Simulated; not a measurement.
Reactions of `CC=C(C)I`.

Gas-phase electronic energies from the program, PBE0-D4/def2-TZVP geometries. CCSD(T)/CBS is the MP2 limit (def2-TZVPP, def2-QZVPP) plus CCSD(T) − MP2 in def2-TZVPP, frozen cores. This one scheme is used for every species, atoms too. Double bonds are as drawn, so ΔE can hold a change between cis and trans. Functionals use def2-TZVPP. Open shells (•) are unrestricted, without spin–orbit coupling. Spin–orbit coupling would lower the free atoms: a little for C; strongly for I. Elements past krypton have def2 core potentials. Bonds to Br, Ge, I are less sure, by a few kJ/mol each and by 10 to 20 or more in all where they break to atoms, as the def2 sets lack core-valence functions. Scalar relativity is left out up to krypton. Each species was taken in one conformer, which may not be the lowest.

```json
{"reaction": "`C/C=C(\\C)I` → `C/C=C/I` + `[CH2]` (triplet)", "CCSD/CBS(def2) (kJ/mol)": "435", "B2PLYP (kJ/mol)": "435", "PBE-D4 (kJ/mol)": "454"}
{"reaction": "`C/C=C(\\C)I` → `C=C(C)I` + `[CH2]` (triplet)", "CCSD/CBS(def2) (kJ/mol)": "430", "B2PLYP (kJ/mol)": "432", "PBE-D4 (kJ/mol)": "450"}
{"reaction": "`C/C=C(\\C)I` + `C[O][GeH]([SH])[Cl]` → `C[O][GeH]([Cl])[S]C` + `C=C(C)I`", "CCSD/CBS(def2) (kJ/mol)": "16", "B2PLYP (kJ/mol)": "16", "PBE-D4 (kJ/mol)": "16"}
{"reaction": "`C/C=C(\\C)I` + H–F → `C/C=C(/C)F` + HI", "CCSD/CBS(def2) (kJ/mol)": "22", "B2PLYP (kJ/mol)": "10", "PBE-D4 (kJ/mol)": "12"}
{"reaction": "`C/C=C(\\C)I` + H₂ → `C/C=C/I` + CH₄", "CCSD/CBS(def2) (kJ/mol)": "-61", "B2PLYP (kJ/mol)": "-64", "PBE-D4 (kJ/mol)": "-53"}
{"reaction": "`C/C=C(\\C)I` + NH₃ → CH₃NH₂ + `C=C(C)I`", "CCSD/CBS(def2) (kJ/mol)": "48", "B2PLYP (kJ/mol)": "46", "PBE-D4 (kJ/mol)": "49"}
{"reaction": "`C/C=C(\\C)I` + HBr → `C/C=C(\\C)Br` + HI", "CCSD/CBS(def2) (kJ/mol)": "8", "B2PLYP (kJ/mol)": "4", "PBE-D4 (kJ/mol)": "4"}
{"reaction": "`C/C=C(\\C)I` + H₂ → `C=C(C)I` + CH₄", "CCSD/CBS(def2) (kJ/mol)": "-66", "B2PLYP (kJ/mol)": "-68", "PBE-D4 (kJ/mol)": "-58"}
{"reaction": "`C/C=C(\\C)I` → 4 C• + 7 H• + I•", "CCSD/CBS(def2) (kJ/mol)": "4592", "B2PLYP (kJ/mol)": "4616", "PBE-D4 (kJ/mol)": "4778"}
{"reaction": "`C/C=C(\\C)I` + `F[SiH]([SiH3])Cl` → `C[SiH2][SiH](F)Cl` + `C/C=C/I`", "CCSD/CBS(def2) (kJ/mol)": "-32", "B2PLYP (kJ/mol)": "-32", "PBE-D4 (kJ/mol)": "-30"}
```

Task: Give the CCSD(T)/CBS values in the same order. (An estimate is asked.)

Result: the program gave: 448, 442, 15, 29, -56, 50, 10, -61, 4665, -30 kJ/mol.

Largest T1 diagnostic: 0.012, for `F[SiH]([SiH3])Cl`.

Wall-clock times of runs on species here (2 to 13 atoms): PBE-D4/def2-TZVPP single point (17 runs), 0.1 to 4.1 s each on 2 to 4 threads, plus one NVIDIA H100 GPU for one of the runs; CCSD(T)/def2-QZVPP single point (7 runs), 0.15 to 10 s each on 2 threads; CCSD(T)/def2-TZVPP single point (17 runs), 0.1 s to 6.3 min each on 2 to 4 threads, plus one NVIDIA H100 GPU for 2 of the runs; MP2/def2-QZVPP single point (10 runs), 3.7 to 38 s each on 2 to 4 threads, plus one NVIDIA H100 GPU for 2 of the runs. They ran on various AMD EPYC, Arm Neoverse and Intel Xeon processors (where recorded). Some hosts and some GPUs were shared, so the times are rough. The program was a development build.
